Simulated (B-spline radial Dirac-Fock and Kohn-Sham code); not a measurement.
X-ray form factors of meitnerium in several charge states

Level of theory: relativistic Hartree-Fock (Dirac-Fock) wave functions, averaged over the configuration; an atomic code on a B-spline grid.

Configurations: Mt⁹⁷⁺ [Ne] 3s2; Mt⁹⁹⁺ [He] 2s2 2p6; Mt¹⁰⁰⁺ [He] 2s2 2p5. The first column is f₀ of Mt⁹⁷⁺, the others are differences from it.

```csv
s (Å⁻¹),Mt⁹⁷⁺,Δ Mt⁹⁹⁺,Δ Mt¹⁰⁰⁺
0,12.000,-2.000,-3.000
0.1,11.997,-1.998,-2.998
0.2,11.987,-1.992,-2.992
0.3,11.972,-1.983,-2.982
0.4,11.949,-1.970,-2.967
0.5,11.921,-1.953,-2.949
0.7,11.847,-1.909,-2.901
0.9,11.749,-1.852,-2.838
1.1,11.629,-1.782,-2.762
1.4,11.412,-1.658,-2.626
```

Values without a named source are computed, but for edge energies of neutral atoms, which are taken from tables.
